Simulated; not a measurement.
A set of 12 reactions (group exchange), with CCSD(T)/CBS values in kJ/mol:

```csv
reaction,ΔE
`[OH][Ga]([Cl])[O][SiH3]` + `C=C(F)S` → `F/C(S)=C\[SiH3]` + `[OH][Ga]([OH])[Cl]`,87.3
`COB(N)O` + `COC(O)(F)F` → `COB(O)O` + `COC(N)(F)F`,-32.4
`BN=CBCF` + `C=CC` → `C=CCCF` + `BC=NB`,33.7
`C=[C]([GeH3])[TeH]` + `[SiH3]S` → `S[SiH2][TeH]` + `C=[CH][GeH3]`,-85.0
`CB[CH](F)[AlH2]` + `C=C=CF` → `C=C=C(F)BC` + `F[CH2][AlH2]`,-9.3
`CC(=O)C=C(C)C` + `CC(C)C` → `CC(C)=CC(C)(C)C` + `CC=O`,40.9
`OB(Cl)Cl` + `FC(F)F` → `FC(F)(F)B(Cl)Cl` + H₂O,154.7
`B/C(O)=C/C` + `C/N=C/[SeH]` → `BC/N=C/[SeH]` + `C/C=C/O`,38.7
`F[SiH2]O[SiH3]` + `NC[SeH]` → `F[SiH]([SeH])O[SiH3]` + CH₃NH₂,-111.5
`B[Te]C` + `C=CF` → `C=C(F)[Te]C` + BH₃,122.6
`C=[CH][GaH2]` + `C[S][SnH2][CH3]` → `[CH3][SnH2][GaH2]` + `C=CSC`,41.0
`CSB(N)F` + `CCCCO` → `NB(O)F` + `CCCCSC`,-101.1
```

Calculated with an electronic-structure code (gas phase, PBE0-D4/def2-TZVP geometries, no zero-point term in ΔE). CCSD(T)/CBS adds triple-zeta CCSD(T) − MP2 to the extrapolated MP2 energy (def2 sets, frozen cores). This one scheme is used for every species. Double bonds are as drawn, so ΔE can hold a change between cis and trans. Functionals use def2-TZVPP. B3LYP here is the variant with VWN-RPA as its local correlation; programs differ in this. def2 core potentials past Kr. For Ga, Ge, Se, Sn, Te outer-core shells are correlated without core-valence functions, which leaves a few kJ/mol of doubt a bond. Scalar relativity is left out up to krypton. Each species was taken in one conformer, which may not be the lowest.

(1) Give the mean, mean absolute and largest difference (level minus CCSD(T)/CBS, kJ/mol) for: PBE-D4, r2SCAN-D4, PBE0-D4, ωB97X-V, ωB97M-V, B2PLYP, r2SCAN, B3LYP, MP2/def2-TZVPP, CCSD(T)/def2-TZVPP, MP2/def2-QZVPP, HF/CBS(def2), MP2/CBS(def2), CCSD/CBS(def2). (Best estimate.)

The largest T1 diagnostic in the set is 0.017, for `BC=NB` (customary mark 0.02).

CCSD(T)/CBS is a level of theory with its own doubt, and the functionals carry their triple-zeta basis error, so these figures describe this set and don't rank the functionals.

Results:

(1) The calculation gave: 
```csv
level,mean,mean absolute,largest
PBE-D4,1.5,9.2,-20.5
r2SCAN-D4,2.3,6.7,16.4
PBE0-D4,0.9,6.9,-15.6
ωB97X-V,-0.2,4.1,7.5
ωB97M-V,0.1,3.1,-6.0
B2PLYP,1.6,5.0,12.5
r2SCAN,2.8,7.2,19.1
B3LYP,2.2,8.3,21.9
MP2/def2-TZVPP,0.5,2.5,7.4
CCSD(T)/def2-TZVPP,1.2,2.1,5.6
MP2/def2-QZVPP,-0.2,2.1,-5.4
HF/CBS(def2),0.7,13.7,-49.6
MP2/CBS(def2),-0.8,2.0,-6.0
CCSD/CBS(def2),-0.6,2.0,-7.5
```

Wall times of runs on species here (3 to 24 atoms): PBE-D4/def2-TZVPP single point (48 runs), 0.25 to 13 s each on 2 to 5 threads, plus one NVIDIA H100 GPU for 3 of the runs; CCSD(T)/def2-QZVPP single point (4 runs), 1.4 to 44 s each on 2 to 4 threads, plus one NVIDIA H100 GPU for one of the runs; MP2/def2-QZVPP single point (43 runs), 4.8 to 41 s each on 2 to 5 threads, plus one NVIDIA H100 GPU for 4 of the runs; PBE0-D4/def2-TZVP vibrational analysis (34 runs), 0.8 s to 4.2 min each on 2 to 4 threads. They ran on various AMD EPYC, Arm Neoverse and Intel Xeon processors (where recorded). Some hosts and some GPUs were shared with other jobs. The program was a development build.
